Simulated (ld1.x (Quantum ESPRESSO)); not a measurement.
**Logarithmic derivatives: hafnium, PAW**

```json
{"Element": "hafnium (Hf)", "Generator": "ld1.x (Quantum ESPRESSO) 7.5", "Type": "PAW", "Functional": "LDA (PZ)", "Relativity": "scalar-relativistic", "Frozen core": "[Kr] 4d10 4f14", "Valence charge": "12", "Reference configuration": "5s2 5p6 5d2 6s1 6p1", "Partial waves": "5s (bound): rcut 1.75, rcutus 1.85 bohr; 6s (bound): rcut 1.75, rcutus 1.85 bohr; 5p (bound): rcut 1.75, rcutus 2.20 bohr; 6p (bound): rcut 1.75, rcutus 2.20 bohr; 5d (bound): rcut 2.35, rcutus 3.20 bohr; 5d channel at 3.1 Ry: rcut 2.35, rcutus 3.20 bohr", "Local potential": "all-electron potential smoothed inside 1.45 bohr (lloc = -2)", "Core correction": "Bessel-smoothed model core, default radius (core density twice the valence density)", "Augmentation charge": "BG, radius 1.35 bohr"}
```

The phase is arctan(r·u′/u) with u = r·R(r), unwrapped; energies in Ry, scanned from -7 to 5 Ry. A pole is an energy at which the radial function vanishes at the test radius. The pseudo phase is shifted by a multiple of π to meet the all-electron one at the reference energy, and phase errors are pseudo minus all-electron; the curves can meet again beyond the range given. Levels narrower than the energy grid can be missing from the lists of poles.

| channel | radius (bohr) | reference energy (Ry) | poles, all-electron | poles, pseudo | unbroken range about the reference energy with phases within 0.05 rad | phase error 1 Ry above the reference energy (rad) |
| --- | --- | --- | --- | --- | --- | --- |
| s | 3.51 | -0.46 | 0.41 | 0.41, 4.94 | below 2.3 | -0.000 |
| p | 3.51 | -0.16 | -2.72, 1.39 | -2.72, 1.41 | below 3.1 | +0.001 |
| d | 3.51 | -0.30 | -0.06, 3.23 | -0.06, 3.23 | below 1.2 | -0.009 |

The ghost test of this file was not conclusive. Its overlap operator is not positive definite in a basis up to 400 Ry (lowest eigenvalue p -0.05), so the file is unfit for use: the generalised eigenproblem breaks down once the basis is large enough, and its test numbers describe a broken file.

Phases in the s channel:

```tsv
E (Ry)	all-electron	pseudo
-7.00	1.457	1.457
-6.48	1.452	1.452
-5.96	1.446	1.446
-5.44	1.439	1.439
-4.92	1.434	1.434
-4.40	1.423	1.423
-3.88	1.411	1.411
-3.36	1.395	1.395
-2.84	1.374	1.374
-2.32	1.342	1.342
-1.80	1.288	1.288
-1.28	1.166	1.166
-0.76	0.607	0.607
-0.24	-1.214	-1.213
0.28	-1.534	-1.534
0.80	-1.651	-1.651
1.32	-1.749	-1.751
1.84	-1.911	-1.918
2.36	-2.513	-2.581
2.88	-4.110	-4.168
3.40	-4.479	-4.501
3.92	-4.595	-4.611
4.44	-4.654	-4.670
4.96	-4.694	-4.714
```

Time and hardware: the calculation behind this needed 2.2 s of wall time on one thread (processor not recorded).
